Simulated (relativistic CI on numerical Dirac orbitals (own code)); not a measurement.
Level scheme of Fr XXXVII

Calculated at this level of theory: Dirac-Coulomb-Breit CI, separate exchange-only KLI orbitals for each configuration, a model potential for QED, unscaled Slater integrals (own radial code, finite nucleus).

Configuration list (outside the closed core [Ar] 3d10): 4s2.4p6.4d10.4f5, 4s2.4p6.4d9.4f6, 4s2.4p6.4d10.4f4.5s, 4s2.4p6.4d10.4f4.5p, 4s2.4p5.4d10.4f6, 4s2.4p6.4d10.4f3.5s2, 4s2.4p6.4d10.4f3.5s.5p, 4s2.4p6.4d10.4f4.5d, 4s.4p6.4d10.4f6, 4s2.4p6.4d10.4f3.5p2, 4s2.4p6.4d10.4f3.5s.5d, 4s2.4p6.4d10.4f4.6p, 4p6.4d10.4f7. Levels of other configurations are missing.

| No. | Configuration | Term | J | E (eV) | % | Next component (%) | Lifetime (s) |
| --- | --- | --- | --- | --- | --- | --- | --- |
| 41 | 4s2.4p6.4d10.4f5 | 4G° | 5/2 | 25.6699 | 33 | 31 6P° | 7.02e-05 |
| 42 | 4s2.4p6.4d10.4f5 | 4I° | 11/2 | 26.0115 | 38 | 17 2H° | 5.71e-05 |
| 43 | 4s2.4p6.4d10.4f5 | 4G° | 7/2 | 26.2086 | 43 | 17 4H° | 8.26e-05 |
| 44 | 4s2.4p6.4d10.4f5 | 6H° | 13/2 | 26.4841 | 30 | 25 4L° | 5.70e-05 |
| 45 | 4s2.4p6.4d10.4f5 | 2P° | 3/2 | 26.7625 | 22 | 21 6P° | 1.78e-04 |
| 46 | 4s2.4p6.4d10.4f5 | 2H° | 11/2 | 26.8124 | 32 | 26 4I° | 1.11e-04 |
| 47 | 4s2.4p6.4d10.4f5 | 6P° | 7/2 | 27.1281 | 24 | 23 4F° | 4.46e-04 |
| 48 | 4s2.4p6.4d10.4f5 | 2K° | 15/2 | 27.1871 | 33 | 25 2L° | 1.10e-04 |
| 49 | 4s2.4p6.4d10.4f5 | 4F° | 9/2 | 27.3412 | 31 | 18 4H° | 1.96e-04 |
| 50 | 4s2.4p6.4d10.4f5 | 4G° | 7/2 | 27.5818 | 16 | 15 6F° | 6.46e-05 |
| 51 | 4s2.4p6.4d10.4f5 | 4F° | 5/2 | 28.0432 | 38 | 27 2D° | 1.83e-04 |
| 52 | 4s2.4p6.4d10.4f5 | 4D° | 3/2 | 28.4813 | 46 | 18 2P° | 4.31e-05 |
| 53 | 4s2.4p6.4d10.4f5 | 4K° | 17/2 | 28.5645 | 53 | 30 4M° | 9.82e-05 |
| 54 | 4s2.4p6.4d10.4f5 | 4G° | 5/2 | 28.8725 | 51 | 23 4F° | 5.12e-05 |
| 55 | 4s2.4p6.4d10.4f5 | 2H° | 11/2 | 28.8908 | 35 | 18 4I° | 1.04e-04 |
| 56 | 4s2.4p6.4d10.4f5 | 2I° | 13/2 | 29.1739 | 29 | 24 4H° | 1.85e-04 |
| 57 | 4s2.4p6.4d10.4f5 | 4G° | 9/2 | 29.3834 | 38 | 16 4I° | 5.08e-05 |
| 58 | 4s2.4p6.4d10.4f5 | 4M° | 19/2 | 29.7214 | 51 | 32 2M° | 1.17e-04 |
| 59 | 4s2.4p6.4d10.4f5 | 4P° | 1/2 | 29.8352 | 72 | 20 4D° | 5.33e-05 |
| 60 | 4s2.4p6.4d10.4f5 | 4K° | 15/2 | 30.0163 | 54 | 25 4L° | 1.02e-04 |
| 61 | 4s2.4p6.4d10.4f5 | 4H° | 7/2 | 30.1261 | 26 | 22 4G° | 7.25e-05 |
| 62 | 4s2.4p6.4d10.4f5 | 4H° | 9/2 | 30.4133 | 29 | 26 2G° | 7.03e-05 |
| 63 | 4s2.4p6.4d10.4f5 | 2O° | 21/2 | 30.9649 | 51 | 49 4M° | 1.32e-04 |
| 64 | 4s2.4p6.4d10.4f5 | 4L° | 19/2 | 31.0291 | 53 | 43 2N° | 9.86e-05 |
| 65 | 4s2.4p6.4d10.4f5 | 4F° | 9/2 | 31.2136 | 26 | 21 2G° | 6.06e-05 |
| 66 | 4s2.4p6.4d10.4f5 | 4G° | 11/2 | 31.2463 | 32 | 19 4I° | 8.29e-05 |
| 67 | 4s2.4p6.4d10.4f5 | 4F° | 7/2 | 31.4059 | 43 | 26 4D° | 1.12e-04 |
| 68 | 4s2.4p6.4d10.4f5 | 4H° | 13/2 | 31.9181 | 42 | 31 2K° | 9.28e-05 |
| 69 | 4s2.4p6.4d10.4f5 | 2M° | 17/2 | 31.9818 | 49 | 26 4L° | 1.21e-04 |
| 70 | 4s2.4p6.4d10.4f5 | 2F° | 5/2 | 32.4164 | 27 | 22 4D° | 5.60e-05 |
| 71 | 4s2.4p6.4d10.4f5 | 4P° | 1/2 | 32.7087 | 48 | 35 4D° | 6.96e-05 |
| 72 | 4s2.4p6.4d10.4f5 | 4F° | 3/2 | 32.9131 | 30 | 21 4D° | 6.28e-05 |
| 73 | 4s2.4p6.4d10.4f5 | 4H° | 11/2 | 32.9401 | 30 | 22 4K° | 7.97e-05 |
| 74 | 4s2.4p6.4d10.4f5 | 4H° | 7/2 | 33.2354 | 39 | 14 4G° | 5.58e-05 |
| 75 | 4s2.4p6.4d10.4f5 | 4P° | 5/2 | 33.5899 | 34 | 24 4F° | 7.51e-05 |
| 76 | 4s2.4p6.4d10.4f5 | 4G° | 9/2 | 33.8808 | 38 | 18 4F° | 1.14e-04 |
| 77 | 4s2.4p6.4d10.4f5 | 2K° | 13/2 | 33.9285 | 39 | 35 4I° | 9.34e-05 |
| 78 | 4s2.4p6.4d10.4f5 | 2H° | 11/2 | 33.9337 | 22 | 21 4H° | 9.01e-05 |
| 79 | 4s2.4p6.4d10.4f5 | 4I° | 15/2 | 34.0665 | 43 | 38 2L° | 6.81e-05 |
| 80 | 4s2.4p6.4d10.4f5 | 2O° | 23/2 | 34.5367 | 100 |  | 3.49e-04 |
| 81 | 4s2.4p6.4d10.4f5 | 4K° | 17/2 | 34.7794 | 44 | 39 2L° | 4.44e-04 |
| 82 | 4s2.4p6.4d10.4f5 | 4H° | 7/2 | 34.8317 | 27 | 22 4F° | 7.25e-05 |
| 83 | 4s2.4p6.4d10.4f5 | 4G° | 5/2 | 34.9680 | 35 | 23 4D° | 4.15e-05 |
| 84 | 4s2.4p6.4d10.4f5 | 2G° | 7/2 | 35.2951 | 47 | 34 2F° | 9.30e-05 |
| 85 | 4s2.4p6.4d10.4f5 | 4G° | 11/2 | 35.3160 | 35 | 29 2H° | 9.35e-05 |
| 86 | 4s2.4p6.4d10.4f5 | 2H° | 9/2 | 35.4850 | 33 | 25 4F° | 1.10e-04 |
| 87 | 4s2.4p6.4d10.4f5 | 2D° | 3/2 | 35.4928 | 30 | 18 4S° | 4.58e-05 |
| 88 | 4s2.4p6.4d10.4f5 | 4I° | 13/2 | 35.7350 | 33 | 26 2I° | 1.52e-04 |
| 89 | 4s2.4p6.4d10.4f5 | 4K° | 15/2 | 35.8033 | 30 | 28 4I° | 9.22e-05 |
| 90 | 4s2.4p6.4d10.4f5 | 2D° | 3/2 | 35.8643 | 28 | 25 4F° | 7.66e-05 |
| 91 | 4s2.4p6.4d10.4f5 | 2F° | 7/2 | 36.1779 | 39 | 22 4F° | 1.10e-04 |
| 92 | 4s2.4p6.4d10.4f5 | 4K° | 13/2 | 36.6137 | 35 | 21 4I° | 8.72e-05 |
| 93 | 4s2.4p6.4d10.4f5 | 2I° | 11/2 | 36.9019 | 38 | 33 2H° | 1.46e-04 |
| 94 | 4s2.4p6.4d10.4f5 | 4K° | 15/2 | 37.2421 | 41 | 17 2L° | 5.31e-05 |
| 95 | 4s2.4p6.4d10.4f5 | 2L° | 17/2 | 37.3068 | 90 | 4 4K° | 1.77e-04 |
| 96 | 4s2.4p6.4d10.4f5 | 4H° | 11/2 | 37.3248 | 29 | 28 2H° | 7.67e-05 |
| 97 | 4s2.4p6.4d10.4f5 | 4H° | 9/2 | 37.8373 | 41 | 22 4G° | 9.86e-05 |
| 98 | 4s2.4p6.4d10.4f5 | 2F° | 5/2 | 37.9683 | 23 | 22 2D° | 7.25e-05 |
| 99 | 4s2.4p6.4d10.4f5 | 2F° | 5/2 | 38.0704 | 40 | 34 2D° | 1.21e-04 |
| 100 | 4s2.4p6.4d10.4f5 | 4H° | 13/2 | 38.2902 | 26 | 25 4I° | 3.43e-05 |
| 101 | 4s2.4p6.4d10.4f5 | 2H° | 9/2 | 38.3734 | 29 | 26 4I° | 5.69e-05 |
| 102 | 4s2.4p6.4d10.4f5 | 4D° | 1/2 | 38.4826 | 64 | 18 4P° | 6.70e-05 |
| 103 | 4s2.4p6.4d10.4f5 | 2I° | 13/2 | 38.8988 | 58 | 13 4H° | 1.44e-04 |
| 104 | 4s2.4p6.4d10.4f5 | 4F° | 3/2 | 39.3098 | 24 | 23 4D° | 8.93e-05 |
| 105 | 4s2.4p6.4d10.4f5 | 2H° | 9/2 | 39.3602 | 50 | 23 4H° | 6.99e-05 |
| 106 | 4s2.4p6.4d10.4f5 | 2I° | 11/2 | 39.4247 | 38 | 21 4G° | 1.03e-04 |
| 107 | 4s2.4p6.4d10.4f5 | 4D° | 7/2 | 39.4897 | 31 | 23 4G° | 7.89e-05 |
| 108 | 4s2.4p6.4d10.4f5 | 4K° | 17/2 | 39.7203 | 37 | 29 2L° | 6.14e-05 |
| 109 | 4s2.4p6.4d10.4f5 | 4D° | 5/2 | 39.9511 | 29 | 25 4F° | 7.79e-05 |
| 110 | 4s2.4p6.4d10.4f5 | 4P° | 1/2 | 39.9642 | 44 | 33 4D° | 5.95e-05 |

Energies count from the lowest computed level; ° marks odd parity; lifetimes are radiative, by E1, M1, E2, M2 decay to levels of this space only.

The mean weight of the leading LS term, summed over parents, in these 70 levels is 39 %, and that of the leading jj configuration (from the same eigenvectors) 66 %, so jj coupling describes them better and the LS labels are nominal.

At this charge energies of transitions that change n are usually good to better than 1 %, and those within a shell (Δn = 0) to a few per cent. Terms inside the open d or f shell come out 10 to 20 % too wide with unscaled integrals.

LS names give the leading component of a level, which can be under half, so a name can repeat, a term be missing and a line seem to break the LS rules.

Run time: the calculation behind this took 13 s (wall time) on one thread (processor not recorded).
